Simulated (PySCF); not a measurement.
From one molecule to another.

First species: C₆H₉NO.
SMILES: `O=C(NCC)CC#C`

Second species: C₄H₄Cl (charge +1).
SMILES: `C[c+]1cc1Cl`

Levels: PBE0/def2-SVPD for HOMO energy, LUMO energy, HOMO–LUMO gap, static isotropic polarisability and electronic spatial extent ⟨r²⟩ about the centre of nuclear charge; TDDFT PBE0/def2-SVPD for lowest singlet excitation; TDA PBE0/def2-SVPD for lowest triplet excitation (Tamm–Dancoff); GFN2-xTB for rotational constant A and rotational constant C. Geometries: GFN2-xTB. All species are isolated and taken at one optimised geometry, non-relativistic unless stated. Electronic properties by PySCF.

Dipoles, sizes and rotational constants follow the conformer. The torsions of the flexible species, by atom-mapped SMILES:
- `[CH:1]#[C:2][CH2:3][C:4](=[O:5])[NH:6][CH2:7][CH3:8]`: C2–C3–C4–O5 -149°, C3–C4–N6–C7 -176°, C4–N6–C7–C8 112°

(1) Which has the higher ⟨r²⟩?

(2) Which of the two has the higher HOMO energy, and by how much?

(3) Which has the higher HOMO–LUMO gap?

(4) Which has the higher T1 energy?

(5) Which of the two has the higher static isotropic polarisability, and by how much?

(6) Which of the two has the higher rotational constant C, and by how much?

(7) Which has the higher S1 energy?

(8) Which has the higher rotational constant A?

## Answers

(1) The first: 1158 bohr² against 571 bohr², a difference of 587 bohr².

(2) The first: -7.36 eV against -14.49 eV, a difference of 7.13 eV.

(3) The first: 7.72 eV against 7.42 eV, a difference of 0.30 eV.

(4) The first: 5.30 eV against 5.22 eV, a difference of 0.08 eV.

(5) The first: 81.1 au against 52.0 au, a difference of 29.1 au.

(6) The second: 1.967 GHz against 1.024 GHz, a difference of 0.943 GHz.

(7) The first: 5.81 eV against 5.54 eV, a difference of 0.27 eV.

(8) The second: 11.057 GHz against 2.823 GHz, a difference of 8.234 GHz.

On the first: The polarisability is 12.02 Å³ as a volume (1 au = 0.148185 Å³), or 1.35 au for each of the 60 electrons. The 6 singlets span 5.81 to 6.92 eV, and their oscillator strengths add up to 0.07.

On the second: In wavenumbers S1 is 44700 cm⁻¹ (1 eV = 8065.54 cm⁻¹). No computed singlet falls in the visible range (750 to 380 nm, 1.65 to 3.26 eV); S1 lies 2.28 eV above its blue end.

Timing: of two timed runs behind this (TDDFT PBE0/def2-SVPD; inputs of 9 to 17 atoms), the shorter took 5.8 s of wall time and the longer 65 s, on one thread of Arm Neoverse V1 or Intel Xeon 6975P-C. The hosts were shared with other jobs, which can slow a run.
